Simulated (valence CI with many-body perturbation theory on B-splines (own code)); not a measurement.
Values are calculated unless marked as measured or tabulated.
# Rn⁵⁴⁺: magnetic and hyperfine properties of the levels

Method: configuration interaction combined with many-body perturbation theory (CI+MBPT): four valence electrons over a frozen Dirac-Fock core [Ar] 3d10, radial functions for each j: 11 s, 11 p, 9 d, 7 f, 5 g, 2 h, 1 i, with the one-electron correlation potential Σ1, the two-electron term Σ2, the three-electron term Σ3, Breit, model QED; selected CI, second order for the rest (own B-spline code, finite nucleus).

The last digits are not significant, and no measured levels were compared; by estimate large intervals hold to a few tenths of a per cent, small ones and those within an open d or f shell to about a per cent.

A/g_I is the dipole constant over the nuclear g factor μ/I (μ in nuclear magnetons, uniformly magnetised nucleus), B/Q the quadrupole constant per barn. Both hold the static response of the core; the bare values leave it out. Large factors of s and p1/2 electrons are usually good to 5 to 10 %; those of open d and f shells near neutrality can be off by tens of per cent, and small factors of p3/2, d and f electrons come from cancelling terms and can be off by a factor of two or in sign, in half-filled shells by more. B is blank for J = 1/2, where it vanishes, and for nearly pure S terms. Energies count from the lowest level. Levels with J = 0 are left out.

Levels are named by their leading jj configuration (3d3/2^4 stands for four electrons in 3d with j = 3/2), which in mixed levels can hold well under half, so a name can repeat and another be missing. Letters in brackets count levels of one name in rising energy.

```csv
Level,E (× 10³ cm⁻¹),g,A/g_I (MHz),A/g_I bare,B/Q (MHz/b),B/Q bare
(4s^2 4p1/2 4p3/2) J=1,1696.5,1.494,-171000,-167000,112000,109000
(4s^2 4p1/2 4p3/2) J=2,1739.1,1.167,384000,373000,209000,203000
(4s 4p1/2^2 4p3/2) J=2,2735.1,1.531,961000,934000,212000,206000
(4s 4p1/2^2 4p3/2) J=1,2881.0,1.096,-732000,-712000,132000,128000
(4s^2 4p1/2 4d3/2) J=2,3277.2,0.756,345000,337000,46000,45500
(4s^2 4p1/2 4d3/2) J=1,3466.5,0.846,-264000,-255000,20900,20700
(4s^2 4p3/2^2) J=2,3468.4,1.318,108000,105000,15800,15400
(4s^2 4p1/2 4d5/2) J=2,3734.8,1.292,-151000,-146000,27100,26800
(4s^2 4p1/2 4d5/2) J=3,3744.0,1.111,225000,220000,29700,29500
(4s 4p1/2^2 4d3/2) J=1,4327.9,0.448,-820000,-795000,19900,19700
(4s 4p1/2^2 4d3/2) J=2,4366.2,1.133,903000,878000,37700,37400
(4s 4p1/2 4p3/2^2) J=2 [a],4394.1,1.545,615000,598000,52700,51300
(4s 4p1/2 4p3/2^2) J=3,4482.9,1.319,851000,827000,8520,8380
(4s 4p1/2 4p3/2^2) J=1 [a],4615.6,1.295,1000000,975000,-161000,-157000
(4s 4p1/2 4p3/2^2) J=2 [b],4631.5,1.084,-5400,-5540,-24500,-23900
(4s 4p1/2 4p3/2^2) J=1 [b],4646.1,1.349,317000,308000,115000,112000
(4s 4p1/2^2 4d5/2) J=3,4760.1,1.346,601000,586000,33700,33400
(4s 4p1/2^2 4d5/2) J=2,4839.8,1.031,-537000,-520000,21900,21900
(4s^2 4p3/2 4d3/2) J=2,5134.8,1.050,58800,57500,-8710,-8450
(4s^2 4p3/2 4d3/2) J=3,5153.1,1.090,88400,86400,243000,237000
(4s^2 4p3/2 4d3/2) J=1,5153.5,1.108,92900,90800,-104000,-101000
(4s^2 4p3/2 4d5/2) J=4,5395.9,1.243,53600,52500,271000,265000
(4s^2 4p3/2 4d5/2) J=2,5445.2,1.239,48300,47900,-148000,-144000
(4s^2 4p1/2 4f5/2) J=3,5445.8,0.820,203000,198000,15500,14100
(4s^2 4p1/2 4f5/2) J=2,5506.4,0.875,-198000,-191000,5240,4350
(4s^2 4p3/2 4d5/2) J=3,5572.2,1.201,58200,57100,-2020,-1460
(4s^2 4p1/2 4f7/2) J=3,5591.9,1.196,-132000,-127000,5790,4210
(4s^2 4p1/2 4f7/2) J=4,5594.0,1.081,163000,159000,5050,3310
(4s^2 4p3/2 4d5/2) J=1,5603.7,1.070,-28900,-25700,34700,34000
(4p1/2^2 4p3/2^2) J=2,5664.3,1.301,118000,115000,22900,22300
(4s 4p1/2 4p3/2 4d3/2) J=1 [a],5936.7,1.139,368000,358000,-105000,-103000
(4s 4p1/2 4p3/2 4d3/2) J=2 [a],5942.0,1.087,299000,291000,-46800,-45600
(4s 4p1/2 4p3/2 4d3/2) J=3 [a],5970.7,1.137,539000,524000,60300,59000
(4s 4p1/2 4p3/2 4d3/2) J=4,6054.0,1.168,643000,626000,199000,195000
```

Run time: the run behind this took 2.7 min (wall time) on one thread of Intel Xeon 6975P-C (Granite Rapids). The host was shared with other jobs, which can slow a run.
